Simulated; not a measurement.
Reactions of CH2BN (`BC#N`).

Computed with an electronic-structure code on PBE0-D4/def2-TZVP structures; ΔE is electronic, products minus reactants. CCSD(T)/CBS is the MP2 limit (def2-TZVPP, def2-QZVPP) plus CCSD(T) − MP2 in def2-TZVPP, frozen cores. Small cases extrapolate CCSD(T) itself. No spin–orbit coupling; open shells (•) take unrestricted orbitals. Spin–orbit coupling would lower the free atoms: a little for B, C. For Se outer-core shells are correlated without core-valence functions, so the limit isn't a true one: a few kJ/mol of doubt a bond, and 10 to 20 or more in all where bonds break to atoms. Scalar relativity is left out up to krypton. One conformer a species, not always the lowest.

(1) Order these by ΔE at CCSD(T)/CBS, lowest first. (An estimate is asked.)
A. `BC#N` + `CC(O)[SeH]` → `B[Se]C(C)O` + `C#N`
B. `BC#N` + `BNCC` → `BN(B)CC` + `C#N`
C. `BC#N` + `[NH2][AlH][OH]` → `B[O][AlH][NH2]` + `C#N`
D. `BC#N` → B• + C• + 2 H• + N•
E. `BC#N` + `O=COCF` → `BC(F)OC=O` + `C#N`
F. `BC#N` + `C=N` → `C=NC#N` + BH₃
G. `BC#N` + `OC(F)[SiH3]` → `N#COC(F)[SiH3]` + BH₃
H. `BC#N` + `SBS` → `BSBS` + `C#N`

Largest T1 diagnostic: 0.016, for `C=NC#N`.

Extrapolated directly: `BC#N` → B• + C• + 2 H• + N•.

Results:

(1) C (-22.5 kcal/mol), A (-15.7 kcal/mol), B (-12.7 kcal/mol), H (-7.5 kcal/mol), E (+15.4 kcal/mol), F (+23.9 kcal/mol), G (+36.6 kcal/mol), D (+490.3 kcal/mol).

Wall-clock times of runs on species here (3 to 14 atoms): PBE0-D4/def2-TZVPP single point (17 runs), 0.3 to 3.7 s each; PBE0-D4/def2-TZVP vibrational analysis (12 runs), 3.5 s to 2.9 min each. They ran on 2 to 4 threads of various AMD EPYC, Arm Neoverse and Intel Xeon processors (where recorded). Some hosts were shared with other jobs. The program was a development build.
